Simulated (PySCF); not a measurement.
Two species compared at the same levels of theory.

First species: C₅H₉NO₂.
Z-matrix (Å and degrees, GFN2-xTB geometry), rows numbered from 1:
```
C 
C   1  1.4982
O   2  1.2109  1  122.83
C   2  1.5173  1  117.07  3   176.26
C   4  1.5209  2  116.50  1    21.80
C   4  1.5457  2  104.37  1  -100.62
N   6  1.3485  4  112.65  2   -67.85
O   6  1.2065  4  122.88  2   113.14
H   1  1.0883  2  109.19  3  -121.47
H   1  1.0873  2  110.30  3   119.86
H   1  1.0869  2  109.81  3    -0.95
H   4  1.0948  2  107.57  1   146.42
H   5  1.0861  4  110.88  2   -65.33
H   5  1.0873  4  110.98  2    56.77
H   5  1.0873  4  109.17  2   176.36
H   7  1.0074  6  118.35  4   173.08
H   7  1.0089  6  119.41  4    16.27
```

Second species: C5H9NO2.
SMILES: `N#CCOCCOC`

Levels: PBE0/pcSseg-1 for dipole moment, HOMO energy, LUMO energy and HOMO–LUMO gap; GFN2-xTB for rotational constant A and rotational constant C. Geometries: GFN2-xTB. Each structure is a single optimised conformer of the isolated species, non-relativistic unless stated; the electronic structure was computed with PySCF and density fitting.

The conformers computed, where there is a choice (atom-mapped SMILES and torsion angles):
- `[CH3:1][C:2](=[O:3])[C@H:4]([CH3:5])[C:6]([NH2:7])=[O:8]`: C1–C2–C4–C5 22°, C2–C4–C6–N7 -68°, H–N7–C6–C4 173°, H–N7–C6–C4 16°
- `[CH3:1][O:2][CH2:3][CH2:4][O:5][CH2:6][C:7]#[N:8]`: C1–O2–C3–C4 -176°, O2–C3–C4–O5 -79°, C3–C4–O5–C6 76°, C4–O5–C6–C7 69°

(1) Which of the two has the higher dipole moment, and by how much?

(2) Which has the higher LUMO energy?

(3) Which of the two has the higher HOMO energy, and by how much?

(4) Which of the two has the higher rotational constant C, and by how much?

(5) Which of the two has the higher rotational constant A, and by how much?

(6) Which has the higher HOMO–LUMO gap?

Results:

(1) The second: 4.76 D against 1.43 D, a difference of 3.33 D.

(2) The second: 0.43 eV against -0.97 eV, a difference of 1.40 eV.

(3) The first: -7.42 eV against -7.83 eV, a difference of 0.41 eV.

(4) The first: 1.370 GHz against 0.990 GHz, a difference of 0.380 GHz.

(5) The second: 3.409 GHz against 2.652 GHz, a difference of 0.757 GHz.

(6) The second: 8.26 eV against 6.45 eV, a difference of 1.81 eV.

On the first: A dipole of 1.43 D is allowed in C1, and pure rotational transitions are dipole-allowed. In atomic units the dipole is 0.56 e·bohr (1 au = 2.5417 D).

On the second: The dipole equals about 15.9 × 10⁻³⁰ C·m (1 D = 3.33564 × 10⁻³⁰ C·m).

Of two timed runs behind this (PBE0/pcSseg-1 NMR shielding; inputs of 17 atoms), the shorter took 47 s of wall time and the longer 58 s, on one thread (processor not recorded).
